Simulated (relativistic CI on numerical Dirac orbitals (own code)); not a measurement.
# Level scheme of Es III

Method of calculation: Dirac-Coulomb-Breit CI, orbitals from a KLI potential per configuration, model QED (radiative potential, 1s self-energy scaled to tabulated hydrogen-like ionisation energies), valence Slater integrals scaled by 0.85, P86 correlation estimate, and configurations built on the next ion tied to the tabulated ionisation energy (semi-empirical) (own radial code, finite nucleus).

Configurations in the expansion (outside the closed core [Xe] 4f14 5d10 6s2): 5f11 6p6, 5f10 6p6 6d, 5f10 6p6 7s, 5f10 6p6 7p, 5f10 6p6 7d, 5f10 6p6 8s, 5f10 6p6 6f, 5f10 6p6 7f, 5f9 6p6 7s2, 5f11 6p5 6d, 5f10 6p6 8p, 5f13 6p4, 5f12 6p5. Levels of other configurations are missing.

```tsv
No.	Configuration	Term	J	E (eV)	%	jj configuration (%)
41	5f10(3P) 7s	4P	5/2	4.4756	25	5f7/2^4 7s (90)
42	5f11 6p6	4G°	7/2	4.4824	51	5f5/2^4 5f7/2^7 (89)
43	5f10(3G) 6d	4F	9/2	4.4956	21	5f7/2^4 6d3/2 (71)
44	5f10(5I) 7s	4I	13/2	4.5124	39	5f5/2^5 5f7/2^5 7s (37)
45	5f10(5I) 7s	6I	11/2	4.5145	20	5f7/2^4 6d3/2 (29)
46	5f11 6p6	2D°	5/2	4.5329	47	5f5/2^4 5f7/2^7 (87)
47	5f10(1D) 7s	2D	3/2	4.5650	29	5f7/2^4 7s (93)
48	5f10(3G) 6d	4G	11/2	4.6368	18	5f7/2^4 6d3/2 (33)
49	5f10(5I) 6d	6I	13/2	4.6882	33	5f5/2^5 5f7/2^5 6d3/2 (49)
50	5f10(3P) 6d	4P	1/2	4.7548	46	5f7/2^4 6d3/2 (87)
51	5f10(3G) 6d	4H	11/2	4.7854	23	5f7/2^4 6d3/2 (49)
52	5f11 6p6	4D°	3/2	4.8116	39	5f5/2^4 5f7/2^7 (58)
53	5f10(5I) 6d	4I	15/2	4.8687	35	5f5/2^5 5f7/2^5 6d3/2 (55)
54	5f10(1D) 6d	2F	5/2	4.8759	21	5f7/2^4 6d3/2 (81)
55	5f10(5F) 7s	6F	9/2	4.8973	27	5f7/2^4 7s (40)
56	5f10(5I) 6d	4H	13/2	4.9013	32	5f7/2^4 6d3/2 (57)
57	5f10(3D) 6d	4G	7/2	4.9600	18	5f7/2^4 6d3/2 (56)
58	5f11 6p6	2I°	13/2	4.9649	61	5f5/2^4 5f7/2^7 (80)
59	5f10(5I) 6d	6L	17/2	4.9678	36	5f5/2^5 5f7/2^5 6d3/2 (75)
60	5f11 6p6	2H°	9/2	4.9722	78	5f5/2^5 5f7/2^6 (68)
61	5f10(5I) 7s	6I	7/2	5.0190	19	5f7/2^4 7s (43)
62	5f10(5I) 6d	4G	11/2	5.0598	38	5f7/2^4 6d5/2 (33)
63	5f10(3D) 6d	4D	3/2	5.0718	22	5f7/2^4 6d3/2 (82)
64	5f10(5I) 7s	6I	9/2	5.1056	24	5f5/2^5 5f7/2^5 7s (30)
65	5f10(3G) 6d	4H	13/2	5.1207	26	5f7/2^4 6d5/2 (30)
66	5f10(3G) 6d	4I	15/2	5.1546	35	5f7/2^4 6d5/2 (53)
67	5f10(5F) 7s	4F	7/2	5.1703	20	5f5/2^5 5f7/2^5 7s (37)
68	5f10(3F) 6d	4P	5/2	5.1859	26	5f7/2^4 6d3/2 (60)
69	5f10(5F) 7s	6F	9/2	5.1903	17	5f7/2^4 7s (22)
70	5f10(5I) 7s	4I	11/2	5.1931	26	5f5/2^5 5f7/2^5 7s (58)
```

Energies count from the lowest computed level; ° marks odd parity. Percentages are summed over parent terms; the parents shown are those of the largest component, closed shells are left out there. Filled j subshells are mostly left out of the jj labels.

The mean weight of the leading LS term, summed over parents, in these 30 levels is 32 %, and that of the leading jj configuration (from the same eigenvectors) 58 %, so jj coupling describes them better and the LS labels are nominal.

Configurations that consist of the next ion and one excited electron were tied to the tabulated ionisation energy; Rydberg ones are usually within 1,000 to 3,000 cm⁻¹ and the lowest ones within about 6,000 (9,000 in d shells), while levels on excited terms of the next ion carry the error of that term, and the other configurations can be misplaced by 10,000 cm⁻¹ or more. Rates follow the energies as ν³ (E1, M1) or ν⁵ (E2), so rates, branching and lifetimes can be off by large factors. The fine structure of a lone outer electron comes out too small, for d and f at times inverted, and misplaced configurations move strength between like terms.

LS names give the leading component of a level, which can be under half, so a name can repeat, a term be missing and a line seem to break the LS rules.

Time and hardware: the run behind this took 20 s of wall time on one thread (processor not recorded).
